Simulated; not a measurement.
Gas-phase electronic energies from the program, PBE0-D4/def2-TZVP geometries. CCSD(T)/CBS adds triple-zeta CCSD(T) − MP2 to the extrapolated MP2 energy (def2 sets, frozen cores). For Br outer-core shells are correlated without core-valence functions, which leaves a few kJ/mol of doubt a bond. Scalar relativity is left out up to krypton. One conformer a species, not always the lowest.

`CC(C)(C)[O][Zn][F]` + `O[Si](O)([SiH3])Br` → `CO[Si](O)([SiH3])Br` + `CC(C)[O][Zn][F]`  (substitution at a C–C bond)

```csv
species,CCSD(T)/CBS(def2) energy (Eh)
`CC(C)(C)[O][Zn][F]`,-2111.03649
`O[Si](O)([SiH3])Br`,-3304.98629
`CO[Si](O)([SiH3])Br`,-3344.22679
`CC(C)[O][Zn][F]`,-2071.76921
```

Task: Work out ΔE.

Result: ΔE = (-3344.22679) + (-2071.76921) − (-2111.03649) − (-3304.98629) = 0.02678 Eh = +0.73 eV.

Largest T1 diagnostic among the species: 0.016.

In def2-TZVPP, CCSD(T) changes the Hartree–Fock value by +0.17 eV (the triples alone add +0.02 eV) and MP2 by +0.23 eV.

Wall-clock times of runs on species here: PBE0-D4/def2-TZVP vibrational analysis (2 runs), 1.9 to 4.9 min each. They ran on 2 to 4 threads of Intel Xeon 6975P-C (where recorded), plus one NVIDIA H100 GPU for one of the runs. Some shared hosts and GPUs; development build.
